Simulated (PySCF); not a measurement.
**C3H13NOSi2**

C3H13NOSi2 is a molecule, neutral, singlet. The structure, one conformer, was relaxed in the gas phase by PBE0-D3(BJ)/def2-SVP. No frequency run checks that it is a minimum.

SMILES: C[Si](C)(C)O[SiH2]N

Coordinates in Å:
```
C1     -0.739    0.443    2.476
Si2    -0.345   -0.081    0.725
C3      0.467   -1.771    0.691
C4     -1.893   -0.088   -0.337
O5      0.733    1.042    0.112
Si6     1.389    1.450   -1.357
N7      1.431    0.177   -2.517
H8      0.179    0.493    3.082
H9     -1.204    1.441    2.487
H10    -1.432   -0.263    2.960
H11     1.388   -1.775    1.295
H12     0.737   -2.042   -0.342
H13    -0.203   -2.552    1.086
H14    -2.634   -0.811    0.041
H15    -1.654   -0.364   -1.376
H16    -2.367    0.906   -0.350
H17     0.568    2.539   -1.962
H18     2.787    1.885   -1.089
H19     2.096   -0.585   -2.473
H20     0.647   -0.037   -3.119
```

Shieldings: GIAO PBE0/pcSseg-1. Shifts are against computed references at the same level: C TMS (σ 184.4 ppm), H TMS (σ 31.27 ppm), Si TMS (σ 352.0 ppm). Core levels by delta-SCF with SCAN, pcX-2 on the ionised atom and pcseg-1 elsewhere, spin-free X2C (2p3/2 is the spin-free 2p value less a third of a first-order spin-orbit splitting); from the vacuum level, for chosen atoms.

Problem. Give the NMR and core-level values of the distinct atoms.

Solution. 
```tsv
atoms	bonded to	σ (ppm)	δ (ppm)	core level (eV)
C1	1 Si + 3 H	182.9	1.5	1s 289.84
Si2	3 C + 1 O	334.7	17.3	2p3/2 106.42
C3	1 Si + 3 H	181.1	3.3	1s 289.85
C4	1 Si + 3 H	182.0	2.5	1s 289.90
O5	2 Si	237.8	-	1s 537.02
Si6	1 N + 1 O + 2 H	392.5	-40.5	-
N7	1 Si + 2 H	227.3	-	-
H8 H9 H10	1 C	31.13	0.14	-
H11 H12 H13	1 C	31.11	0.16	-
H14 H15 H16	1 C	31.13	0.14	-
H17	1 Si	26.49	4.78	-
H18	1 Si	26.51	4.75	-
H19	1 N	30.16	1.11	-
H20	1 N	30.12	1.15	-
```

Values are those of this one static structure, with the three H of a rotating XH3 group averaged; atoms that internal rotation interchanges would show their mean in an NMR spectrum.

Problem. By CAM-B3LYP/def2-SVPD (TDDFT singlets, Tamm-Dancoff triplets, ionisation by delta-SCF), where does absorption start, and what does vertical ionisation take?

Solution. The lowest singlet lies at 6.65 eV (f 0.063), the strongest of the first 6 at 7.84 eV (f 0.094), the lowest triplet at 6.25 eV; vertical ionisation takes 9.78 eV.

Timing: 3 timed runs behind this (inputs of 20 atoms) took 31 s to 6.5 min of wall time each, on one thread of Arm Neoverse V1. Of these: PBE0/pcSseg-1 NMR shielding, 31 s; TDDFT CAM-B3LYP/def2-SVPD, 6.5 min. This isn't a like-for-like benchmark. The hosts were shared with other jobs, which can slow a run.
